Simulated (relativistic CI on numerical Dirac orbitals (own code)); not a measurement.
Forbidden transitions in Og110+

Method of calculation: Dirac-Coulomb-Breit CI, KLI orbitals optimised for each configuration, model QED (radiative potential, 1s self-energy scaled to tabulated hydrogen-like ionisation energies up to Z = 110 and extrapolated), unscaled Slater integrals (own radial code, finite nucleus).

Configurations in the expansion (outside the closed core 1s2): 2s²2p⁴, 2s2p⁵, 2p⁶, 2s²2p³3s, 2s²2p³3p, 2s²2p³3d, 2p⁵3s, 2s2p⁴3s, 2s²2p³4s, 2p⁵3p, 2s²2p²3s², 2s²2p³4p, 2p⁵3d, 2s²2p³4d, 2s2p⁴3p, 2s²2p³4f, 2s²2p²3s3p, 2s2p⁴3d, 2s²2p³5s, 2s²2p²3s3d, 2s²2p³5p, 2s²2p²3p², 2s²2p³5d, 2s²2p³5f, 2s²2p³5g, 2s²2p²3p3d, 2s²2p²3d², 2s2p³3s², 2s2p⁴4s, 2s2p³3s3p, 2s2p⁴4p, 2s2p⁴4d, 2s2p³3s3d, 2s2p⁴4f, 2s2p³3p², 2s2p³3p3d. Levels of other configurations are missing.

| λ vac (Å) | Lower | Upper | Type | A (s⁻¹) | gf | Branching (%) |
| --- | --- | --- | --- | --- | --- | --- |
| 0.3047 | 2s²2p⁴ ³P2 [1] | 2s2p⁴3d ⁵D3 [133] | E2 | 1.38e+14 | 1.34e-02 | 6.7 |
| 0.3047 | 2s²2p⁴ ³P2 [1] | 2s2p⁴3d ³F4 [132] | E2 | 2.40e+14 | 3.01e-02 | 22.5 |
| 0.3098 | 2s²2p⁴ ³P2 [1] | 2s²2p³3p ¹D2 [114] | E2 | 1.27e+13 | 9.17e-04 | 3.5 |
| 0.3104 | 2s²2p⁴ ¹S0 [2] | 2s²2p³3p ³D2 [115] | E2 | 1.94e+13 | 1.40e-03 | 5.7 |
| 0.3105 | 2s²2p⁴ ³P2 [1] | 2s²2p³3p ³D3 [111] | E2 | 8.37e+12 | 8.47e-04 | 2.6 |
| 0.3106 | 2s²2p⁴ ³P2 [1] | 2s²2p³3p ³F4 [109] | E2 | 2.19e+13 | 2.85e-03 | 6.7 |
| 0.3106 | 2s²2p⁴ ³P2 [1] | 2s²2p³3p ⁵P3 [107] | E2 | 1.36e+13 | 1.37e-03 | 4.0 |
| 0.3258 | 2s²2p⁴ ³P2 [1] | 2s²2p³5f ³F3 [97] | E2 | 6.01e+13 | 6.69e-03 | 5.2 |
| 0.3258 | 2s²2p⁴ ³P2 [1] | 2s²2p³5f ³F4 [96] | E2 | 1.00e+14 | 1.43e-02 | 8.4 |
| 0.3269 | 2s²2p⁴ ¹S0 [2] | 2s²2p³5f ¹D2 [102] | E2 | 5.55e+13 | 4.44e-03 | 4.8 |
| 0.3618 | 2s²2p⁴ ³P2 [1] | 2s²2p³4f ³F3 [49] | E2 | 8.60e+13 | 1.18e-02 | 3.9 |
| 0.3619 | 2s²2p⁴ ³P2 [1] | 2s²2p³4f ³F4 [47] | E2 | 1.44e+14 | 2.54e-02 | 6.4 |
| 0.3631 | 2s²2p⁴ ¹S0 [2] | 2s²2p³4f ¹D2 [50] | E2 | 7.91e+13 | 7.82e-03 | 3.6 |
| 0.3683 | 2s²2p⁴ ³P2 [1] | 2s²2p³4p ³D3 [31] | E2 | 7.71e+12 | 1.10e-03 | 3.2 |
| 0.4978 | 2s²2p⁴ ³P2 [1] | 2s²2p³3p ³P0 [14] | E2 | 4.70e+13 | 1.75e-03 | 13.1 |
| 0.4978 | 2s²2p⁴ ¹D2 [4] | 2s²2p³3p ¹D2 [114] | E2 | 2.19e+13 | 4.06e-03 | 6.0 |
| 0.5000 | 2s²2p⁴ ¹D2 [4] | 2s²2p³3p ³F4 [109] | E2 | 9.33e+12 | 3.15e-03 | 2.8 |
| 0.5001 | 2s²2p⁴ ³P2 [1] | 2s²2p³3p ³P1 [12] | E2 | 1.86e+13 | 2.10e-03 | 6.0 |
| 0.5002 | 2s²2p⁴ ³P2 [1] | 2s²2p³3p ³D3 [11] | E2 | 1.87e+13 | 4.91e-03 | 6.0 |
| 0.6072 | 2s²2p⁴ ³P2 [1] | 2s²2p³3p ³P1 [10] | E2 | 1.60e+13 | 2.65e-03 | 61.3 |
| 0.6073 | 2s²2p⁴ ³P2 [1] | 2s²2p³3p ³D2 [9] | E2 | 2.23e+13 | 6.15e-03 | 67.9 |
| 0.6079 | 2s²2p⁴ ³P1 [3] | 2s²2p³3p ³F2 [58] | E2 | 1.32e+13 | 3.64e-03 | 34.0 |
| 0.6080 | 2s²2p⁴ ¹D2 [4] | 2s²2p³3p ³F3 [59] | E2 | 1.89e+13 | 7.32e-03 | 61.5 |
| 0.8196 | 2s²2p³3p ³D3 [11] | 2s²2p³3p ⁵P3 [107] | M1 | 2.02e+13 | 1.43e-02 | 5.9 |
| 0.8199 | 2s²2p⁴ ³P2 [1] | 2s²2p⁴ ¹D2 [4] | M1 | 1.20e+13 | 6.05e-03 | 87.1 |
| 0.8201 | 2s²2p³3s ³P°2 [7] | 2s²2p³3s ⁵S°2 [51] | M1 | 2.04e+13 | 1.03e-02 | 2.9 |
| 0.8202 | 2s²2p⁴ ³P2 [1] | 2s²2p⁴ ³P1 [3] | M1 | 2.02e+13 | 6.10e-03 | 69.4 |
| 0.9499 | 2s²2p³3d ³F°3 [16] | 2s²2p³5g ³H°5 [99] | E2 | 1.90e+13 | 2.82e-02 | 2.7 |
| 1.0057 | 2s²2p³3d ³F°4 [19] | 2s²2p³5g ³H°6 [104] | E2 | 2.04e+13 | 4.01e-02 | 3.1 |
| 1.0094 | 2s²2p³3d ³D°3 [21] | 2s²2p³5g ³G°5 [103] | E2 | 1.69e+13 | 2.84e-02 | 2.5 |

Terms are leading LS components. Brackets give the number of a level in order of energy, since labels repeat. The list gives strong lines, with weight on those to low levels, among the lowest 323 of 1883 levels, so that lines to higher ones, which can be the strongest, are missing. Levels whose partners in the same complex of configurations lie outside the list can be far off, and so can their lines. Rates are taken at the computed energies, electric ones in the length gauge.

At this charge energies of transitions that change n are usually good to better than 1 %, and those within a shell (Δn = 0) to a few per cent.

LS names give the leading component of a level, which can be under half, so a name can repeat, a term be missing and a line seem to break the LS rules.

Cost: the run behind this took 5.4 s on one thread (processor not recorded).
